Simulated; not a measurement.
Zn II, configuration [Ar] 3d10 4s0.75 5s0.25 (fractional occupations, a model configuration). All-electron calculation, scalar-relativistic Kohn-Sham, exchange-only PBE, spin-polarised, spherical densities, point nucleus; open shells are filled with parallel spins first. Program: a radial shooting solver on a logarithmic mesh with Libxc functionals.

Unscreened Slater integrals over Kohn-Sham orbitals (eV). They are taken over the spin-up orbitals.

integral     value
F0(5s,5s)   3.8346
F0(5s,4s)   4.9018
G0(5s,4s)  0.31867
F0(5s,3d)   5.3013
G2(5s,3d)  0.19584
F0(5s,3p)   5.3488
G1(5s,3p)  0.11643
F0(4s,4s)   10.265
F0(4s,3d)   13.030
G2(4s,3d)   1.5388
F0(4s,3p)   13.323
G1(4s,3p)  0.71705
F0(3d,3d)   28.351
F2(3d,3d)   12.777
F4(3d,3d)   7.8873
F0(3d,3p)   31.038
F2(3d,3p)   14.396
G1(3d,3p)   17.774
G3(3d,3p)   10.726
F0(3p,3p)   34.479
F2(3p,3p)   17.170

Run time: the calculation behind this took 0.24 s of wall time on one thread (processor not recorded).
